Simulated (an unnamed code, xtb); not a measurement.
One start relaxed at several levels (xtb for GFN2-xTB, else the unnamed code in def2-TZVP; the unnamed code runs restricted): B4Si2, start arrangement: ladder, atoms in the order B-Si-Si-B-B-B.

```xyz
6

B      1.8524    -1.0252     0.1437
Si     1.7522     0.3712    -1.1379
Si    -0.0501     0.6982    -0.6408
B      0.0501    -0.6982     0.6408
B     -1.7522    -0.3712     1.1379
B     -1.8524     1.0252    -0.1437
```
Charge 0, spin multiplicity 1.

Bonds are judged by distance (1.2 times the sum of covalent radii, 1.32 for bridging hydrogen, 1.5 where pieces are held stiffly; atoms across a flat four-ring of two O, N, S or halogen bridges, and doubly bridged s-block atoms, are not joined).

```json
[
 {"level": "GFN2-xTB", "first stationary point": "minimum", "lowering from it (kcal/mol)": "0.0", "final structure": "planar, 6 bonds (4 B with 2 neighbours, 2 Si with 2 neighbours) B1=BB=[Si]=[Si]=B1", "point group": "Cs", "B–B bonds (Å)": "1.495 to 1.534", "B–Si bonds (Å)": "1.843 to 1.884", "Si–Si bonds (Å)": "2.354", "lowest mode (cm⁻¹)": "121", "rough cost (core-s, shared machine)": "-"},
 {"level": "B3LYP (VWN5)-D3(BJ)", "first stationary point": "minimum", "lowering from it (kcal/mol)": "0.0", "final structure": "___", "point group": "Cs", "B–B bonds (Å)": "___", "B–Si bonds (Å)": "___", "Si–Si bonds (Å)": "___", "lowest mode (cm⁻¹)": "___", "rough cost (core-s, shared machine)": "400"}
]
```

Problem. Estimate the withheld B3LYP (VWN5)-D3(BJ) entries.

Solution. 
- B3LYP (VWN5)-D3(BJ), final structure: planar, 9 bonds (1 B with 2 neighbours, 2 B with 3 neighbours, 1 B with 4 neighbours, 1 Si with 2 neighbours, 1 Si with 4 neighbours)
- B3LYP (VWN5)-D3(BJ), B–B bonds (Å): 1.479 to 1.878
- B3LYP (VWN5)-D3(BJ), B–Si bonds (Å): 1.874 to 2.205
- B3LYP (VWN5)-D3(BJ), Si–Si bonds (Å): 2.303
- B3LYP (VWN5)-D3(BJ), lowest mode (cm⁻¹): 108

The multiplicity was held at 1; other spin states were not compared, and one may lie lower.
B3LYP (VWN5)-D3(BJ): Another start of this set ends 25.1 kcal/mol lower at this level (planar, 9 bonds (2 B with 3 neighbours, 2 B with 4 neighbours, 2 Si with 2 neighbours); C2h).
